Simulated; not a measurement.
**Redistribution: CH2BrCl + C3H7F → CH2BrF + C3H7Cl**

Species: CH2BrCl (bromochloromethane) `ClCBr`, singlet; C3H7F (2-fluoropropane) `CC(C)F`, singlet; CH2BrF (bromofluoromethane) `FCBr`, singlet; C3H7Cl (2-chloropropane) `CC(C)Cl`, singlet. The partners trade Cl for F; both sit on C, so the bond types are kept.

Shapes, held fixed at every level: PBE0-D4/def2-TZVP. Programs: an electronic-structure code. The zero-point and thermal change to 298 K, harmonic and unscaled (PBE0-D4/def2-TZVP), is +1.1 kJ/mol.

```json
{"level": "HF/def2-SVP", "kind": "Hartree–Fock", "ΔH(298 K) (kJ/mol)": "0.0", "less CCSD(T)/def2-TZVPP": "+0.6"}
{"level": "HF/def2-TZVPP", "kind": "Hartree–Fock", "ΔH(298 K) (kJ/mol)": "+1.4", "less CCSD(T)/def2-TZVPP": "+2.0"}
{"level": "SPW92/def2-TZVPP", "kind": "LDA", "ΔH(298 K) (kJ/mol)": "-0.9", "less CCSD(T)/def2-TZVPP": "-0.3"}
{"level": "PBE-D4/def2-TZVPP", "kind": "GGA", "ΔH(298 K) (kJ/mol)": "-1.1", "less CCSD(T)/def2-TZVPP": "-0.5"}
{"level": "wB97M-V/def2-TZVPP", "kind": "range-separated hybrid", "ΔH(298 K) (kJ/mol)": "+0.6", "less CCSD(T)/def2-TZVPP": "+1.2"}
{"level": "MP2/def2-SVP", "kind": "perturbation theory", "ΔH(298 K) (kJ/mol)": "-3.8", "less CCSD(T)/def2-TZVPP": "-3.2"}
{"level": "CCSD/def2-SVP", "kind": "coupled cluster or CI", "ΔH(298 K) (kJ/mol)": "-2.0", "less CCSD(T)/def2-TZVPP": "-1.4"}
{"level": "CCSD(T)/def2-TZVPP", "kind": "coupled cluster or CI", "ΔH(298 K) (kJ/mol)": "-0.6", "less CCSD(T)/def2-TZVPP": "0.0"}
```

The highest level, CCSD(T)/def2-TZVPP, gives ΔH(298 K) = -0.6 kJ/mol; the levels span -3.8 to +1.4. That is about zero within the method's error. They disagree on the sign: 2 of 8 are positive. The column of differences is taken from that level and isn't an error. No measured value is set beside it here. Relativity is left out for Br unless named. Correlated rows may include outer-core shells of Br, which these sets cover unevenly.

Time and hardware: 24 timed runs behind this (inputs of 5 to 11 atoms) took 0.45 s to 6.8 min of wall time each (median 3.8 s), on 2 to 4 threads of Arm Neoverse V1 or Arm Neoverse V2 (where recorded). Of these: PBE-D4/def2-TZVPP single point (4 runs), 0.8 to 3.8 s each; CCSD(T)/def2-SVP single point (4 runs), 0.6 to 4.8 s each; CCSD(T)/def2-TZVPP single point (4 runs), 4.7 s to 6.8 min each; PBE0-D4/def2-TZVP vibrational analysis (4 runs), 14 s to 3.4 min each. The times give a sense of scale, and aren't a controlled comparison. Some hosts were shared, and the program was a development build.
